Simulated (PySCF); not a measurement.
CrO$_{3}$, charge +1, doublet (typed; the unrestricted solution is spin-contaminated), geometry from GFN2-xTB (such geometries of metal compounds can be far from the true shape) (the multiplicity is a formal guess); HF/6-31G, IEF-PCM(water) (PySCF).

Here is a job for PySCF.
```python
from pyscf import gto, scf, solvent

mol = gto.Mole()
mol.atom = '''
    Cr    0.14576570   -0.12195314   -0.17587620
    O    -1.15716515   -0.94189811    0.07530915
    O    -0.22481238    1.29781721   -0.70498552
    O     0.94468043    0.00994031    1.15730496
'''
mol.basis = '6-31g'
mol.charge = 1
mol.spin = 1
mol.verbose = 4
mol.build()

mf = scf.UHF(mol)
mf = mf.PCM()
mf.with_solvent.method = 'IEF-PCM'
mf.with_solvent.eps = 78.3553
mf.kernel()
```

What the program printed (banner, timings and long lists left out):

```
PySCF version 2.14.0

[INPUT] verbose = 4
[INPUT] num. atoms = 4
[INPUT] num. electrons = 47
[INPUT] charge = 1
[INPUT] spin (= nelec alpha-beta = 2S) = 1
[INPUT] symmetry False subgroup None
[INPUT] Mole.unit = angstrom
[INPUT] Symbol           X                Y                Z      unit          X                Y                Z       unit  Magmom
[INPUT]  1 Cr     0.145765700000  -0.121953140000  -0.175876200000 AA    0.275457251356  -0.230458034631  -0.332357849829 Bohr   0.0
[INPUT]  2 O     -1.157165150000  -0.941898110000   0.075309150000 AA   -2.186725214391  -1.779929465145   0.142313668174 Bohr   0.0
[INPUT]  3 O     -0.224812380000   1.297817210000  -0.704985520000 AA   -0.424833827612   2.452519086647  -1.332229554584 Bohr   0.0
[INPUT]  4 O      0.944680430000   0.009940310000   1.157304960000 AA    1.785187287936   0.018784463493   2.186989417001 Bohr   0.0

nuclear repulsion = 235.279856535555
number of shells = 26
number of NR pGTOs = 156
number of NR cGTOs = 54
basis = 6-31g
ecp = {}

******** <class 'pyscf.solvent._attach_solvent.PCMUHF'> ********
method = PCMUHF
initial guess = minao
damping factor = 0
level_shift factor = 0
DIIS = <class 'pyscf.scf.diis.CDIIS'>
diis_start_cycle = 1
diis_space = 8
diis_damp = 0
SCF conv_tol = 1e-09
SCF conv_tol_grad = None
SCF max_cycles = 50
direct_scf = True
direct_scf_tol = 1e-13
number electrons alpha = 24  beta = 23
******** <class 'pyscf.solvent.pcm.PCM'> (In testing) ********

WARN: PCM is an experimental feature. It is still in testing.
Features and APIs may be changed in the future.

lebedev_order = 29 (302 grids per sphere)
eps = 78.3553
frozen = False
Set gradient conv threshold to 3.16228e-05
PCM E_diel = -0.00142796877328914
Solvent Energy = -0.00142796877328914
init E= -1267.03449722724

PCM E_diel = -0.183616842375301
Solvent Energy = -0.183616842375301
cycle= 1 E= -1266.27598891704  delta_E= 0.759  |g|= 1.18  |ddm|= 1.89
PCM E_diel = -0.149577917962092
Solvent Energy = -0.149577917962092
cycle= 2 E= -1259.82110196363  delta_E= 6.45  |g|= 4.74  |ddm|= 2.32
PCM E_diel = -0.10454226923639
Solvent Energy = -0.10454226923639
cycle= 3 E= -1266.84419830512  delta_E= -7.02  |g|= 0.809  |ddm|= 1.47
PCM E_diel = -0.113075618576189
Solvent Energy = -0.113075618576189
cycle= 4 E= -1267.03305726635  delta_E= -0.189  |g|= 0.318  |ddm|= 0.227
PCM E_diel = -0.118441731857353
Solvent Energy = -0.118441731857353
cycle= 5 E= -1267.08774801891  delta_E= -0.0547  |g|= 0.113  |ddm|= 0.196
PCM E_diel = -0.119414242944652
Solvent Energy = -0.119414242944652
cycle= 6 E= -1267.10983972284  delta_E= -0.0221  |g|= 0.0968  |ddm|= 0.138
PCM E_diel = -0.119401780012509
Solvent Energy = -0.119401780012509
cycle= 7 E= -1267.1127988094  delta_E= -0.00296  |g|= 0.0982  |ddm|= 0.0198
PCM E_diel = -0.119220762529362
Solvent Energy = -0.119220762529362
cycle= 8 E= -1267.1070502646  delta_E= 0.00575  |g|= 0.0983  |ddm|= 0.0379
PCM E_diel = -0.11181626952605
Solvent Energy = -0.11181626952605
cycle= 9 E= -1267.01137002414  delta_E= 0.0957  |g|= 0.293  |ddm|= 0.748
PCM E_diel = -0.111833369270603
Solvent Energy = -0.111833369270603
cycle= 10 E= -1267.01058450628  delta_E= 0.000786  |g|= 0.291  |ddm|= 0.0153
PCM E_diel = -0.112822449311945
Solvent Energy = -0.112822449311945
cycle= 11 E= -1267.02811129776  delta_E= -0.0175  |g|= 0.251  |ddm|= 0.0959
PCM E_diel = -0.113451363816149
Solvent Energy = -0.113451363816149
cycle= 12 E= -1267.04696230851  delta_E= -0.0189  |g|= 0.224  |ddm|= 0.153
PCM E_diel = -0.11502052737778
Solvent Energy = -0.11502052737778
cycle= 13 E= -1267.0647451258  delta_E= -0.0178  |g|= 0.165  |ddm|= 0.126
PCM E_diel = -0.116470765256281
Solvent Energy = -0.116470765256281
cycle= 14 E= -1267.08246550563  delta_E= -0.0177  |g|= 0.115  |ddm|= 0.156
PCM E_diel = -0.117513309830688
Solvent Energy = -0.117513309830688
cycle= 15 E= -1267.09551938395  delta_E= -0.0131  |g|= 0.0823  |ddm|= 0.14
PCM E_diel = -0.119121516672507
Solvent Energy = -0.119121516672507
cycle= 16 E= -1267.11563269061  delta_E= -0.0201  |g|= 0.0403  |ddm|= 0.287
PCM E_diel = -0.119442547504505
Solvent Energy = -0.119442547504505
cycle= 17 E= -1267.12047137498  delta_E= -0.00484  |g|= 0.0356  |ddm|= 0.133
PCM E_diel = -0.1196511200397
Solvent Energy = -0.1196511200397
cycle= 18 E= -1267.12135684018  delta_E= -0.000885  |g|= 0.0338  |ddm|= 0.0238
PCM E_diel = -0.119659077607955
Solvent Energy = -0.119659077607955
cycle= 19 E= -1267.12094646505  delta_E= 0.00041  |g|= 0.0319  |ddm|= 0.0199
PCM E_diel = -0.119244989595538
Solvent Energy = -0.119244989595538
cycle= 20 E= -1267.11758944239  delta_E= 0.00336  |g|= 0.0248  |ddm|= 0.106
PCM E_diel = -0.118992956805728
Solvent Energy = -0.118992956805728
cycle= 21 E= -1267.11570257542  delta_E= 0.00189  |g|= 0.0159  |ddm|= 0.118
PCM E_diel = -0.118766347443042
Solvent Energy = -0.118766347443042
cycle= 22 E= -1267.11571291791  delta_E= -1.03e-05  |g|= 0.00854  |ddm|= 0.0925
PCM E_diel = -0.118702174128052
Solvent Energy = -0.118702174128052
cycle= 23 E= -1267.11594779902  delta_E= -0.000235  |g|= 0.00746  |ddm|= 0.0213
PCM E_diel = -0.118809224279251
Solvent Energy = -0.118809224279251
cycle= 24 E= -1267.11606754364  delta_E= -0.00012  |g|= 0.00542  |ddm|= 0.019
PCM E_diel = -0.118801709909241
Solvent Energy = -0.118801709909241
cycle= 25 E= -1267.11616570416  delta_E= -9.82e-05  |g|= 0.0046  |ddm|= 0.0262
PCM E_diel = -0.118817392937498
Solvent Energy = -0.118817392937498
cycle= 26 E= -1267.11624763231  delta_E= -8.19e-05  |g|= 0.00458  |ddm|= 0.0111
PCM E_diel = -0.118819721981708
Solvent Energy = -0.118819721981708
cycle= 27 E= -1267.11626093446  delta_E= -1.33e-05  |g|= 0.00469  |ddm|= 0.00186
PCM E_diel = -0.118817900280975
Solvent Energy = -0.118817900280975
cycle= 28 E= -1267.11617516439  delta_E= 8.58e-05  |g|= 0.0039  |ddm|= 0.0141
PCM E_diel = -0.11880141806518
Solvent Energy = -0.11880141806518
cycle= 29 E= -1267.11610972619  delta_E= 6.54e-05  |g|= 0.00236  |ddm|= 0.0245
PCM E_diel = -0.118804018531384
Solvent Energy = -0.118804018531384
cycle= 30 E= -1267.11611675872  delta_E= -7.03e-06  |g|= 0.00178  |ddm|= 0.0118
PCM E_diel = -0.1188219259441
Solvent Energy = -0.1188219259441
cycle= 31 E= -1267.11613369299  delta_E= -1.69e-05  |g|= 0.0015  |ddm|= 0.00757
PCM E_diel = -0.118823372693581
Solvent Energy = -0.118823372693581
cycle= 32 E= -1267.1161456156  delta_E= -1.19e-05  |g|= 0.00134  |ddm|= 0.0058
PCM E_diel = -0.118840194754264
Solvent Energy = -0.118840194754264
cycle= 33 E= -1267.1161624821  delta_E= -1.69e-05  |g|= 0.0011  |ddm|= 0.00908
PCM E_diel = -0.118851543002433
Solvent Energy = -0.118851543002433
cycle= 34 E= -1267.11616886512  delta_E= -6.38e-06  |g|= 0.00106  |ddm|= 0.00447
PCM E_diel = -0.118852202947338
Solvent Energy = -0.118852202947338
cycle= 35 E= -1267.11616942542  delta_E= -5.6e-07  |g|= 0.00107  |ddm|= 0.000419
PCM E_diel = -0.11884945098801
Solvent Energy = -0.11884945098801
cycle= 36 E= -1267.11616962287  delta_E= -1.97e-07  |g|= 0.00108  |ddm|= 0.000862
PCM E_diel = -0.118850966591818
Solvent Energy = -0.118850966591818
cycle= 37 E= -1267.11617053447  delta_E= -9.12e-07  |g|= 0.00106  |ddm|= 0.00186
PCM E_diel = -0.118852642233892
Solvent Energy = -0.118852642233892
cycle= 38 E= -1267.11617112173  delta_E= -5.87e-07  |g|= 0.00107  |ddm|= 0.000838
PCM E_diel = -0.118853553240978
Solvent Energy = -0.118853553240978
cycle= 39 E= -1267.11617219232  delta_E= -1.07e-06  |g|= 0.0011  |ddm|= 0.00121
PCM E_diel = -0.118847887610329
Solvent Energy = -0.118847887610329
cycle= 40 E= -1267.11616934112  delta_E= 2.85e-06  |g|= 0.00105  |ddm|= 0.0022
PCM E_diel = -0.118844990548594
Solvent Energy = -0.118844990548594
cycle= 41 E= -1267.11616886918  delta_E= 4.72e-07  |g|= 0.00101  |ddm|= 0.00272
PCM E_diel = -0.118843240830084
Solvent Energy = -0.118843240830084
cycle= 42 E= -1267.11616848893  delta_E= 3.8e-07  |g|= 0.00102  |ddm|= 0.000682
PCM E_diel = -0.11884880007121
Solvent Energy = -0.11884880007121
cycle= 43 E= -1267.11617113191  delta_E= -2.64e-06  |g|= 0.00101  |ddm|= 0.00242
PCM E_diel = -0.118845858144652
Solvent Energy = -0.118845858144652
cycle= 44 E= -1267.1161701137  delta_E= 1.02e-06  |g|= 0.001  |ddm|= 0.000823
PCM E_diel = -0.118850866434546
Solvent Energy = -0.118850866434546
cycle= 45 E= -1267.11616862471  delta_E= 1.49e-06  |g|= 0.000915  |ddm|= 0.00225
PCM E_diel = -0.118836527362615
Solvent Energy = -0.118836527362615
cycle= 46 E= -1267.11616732022  delta_E= 1.3e-06  |g|= 0.000782  |ddm|= 0.00392
PCM E_diel = -0.118834648963809
Solvent Energy = -0.118834648963809
cycle= 47 E= -1267.1161676243  delta_E= -3.04e-07  |g|= 0.000648  |ddm|= 0.00334
PCM E_diel = -0.118841844886361
Solvent Energy = -0.118841844886361
cycle= 48 E= -1267.11616816694  delta_E= -5.43e-07  |g|= 0.000421  |ddm|= 0.00705
PCM E_diel = -0.118843394097423
Solvent Energy = -0.118843394097423
cycle= 49 E= -1267.11616752738  delta_E= 6.4e-07  |g|= 0.000306  |ddm|= 0.00245
PCM E_diel = -0.118843080903347
Solvent Energy = -0.118843080903347
cycle= 50 E= -1267.11616766777  delta_E= -1.4e-07  |g|= 0.000304  |ddm|= 0.000356
SCF not converged.
SCF energy = -1267.11616766777 after 50 cycles  <S^2> = 2.5295493  2S+1 = 3.3343961
```

Convergence was not reached.
